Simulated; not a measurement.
Spin states of [GaCl]+, started from a rough parent molecule geometry. Each multiplicity (2, 4) was relaxed separately, from its own PBE0/def2-TZVP geometry; that of the doublet:

```xyz
2

Ga    -0.6427    -0.5576    -0.6056
Cl     0.6427     0.5576     0.6056
```

Charge 1. Energies are electronic, without zero-point terms. Only these multiplicities were tried. The multiplicity alone is fixed; the spatial state is the one that the search reached.

Q: Give the order of the spin states from frozen-core CCSD(T)/def2-TZVP (unrestricted).

A: Doublet < quartet. The doublet lies lowest; the quartet follows 118.7 kcal/mol above it.

| state | ΔE (kcal/mol) | <S²> of the reference | point group | bonding | Hessian |
|---|---|---|---|---|---|
| doublet | 0.0 | 0.76 | C∞v | same bonds | minimum |
| quartet | 118.7 | 3.76 | C∞v | same bonds | minimum |

- doublet: Distances (Å): Ga1–Cl2 2.088.
- quartet: Bond lengths (Å): Ga1–Cl2 2.412.
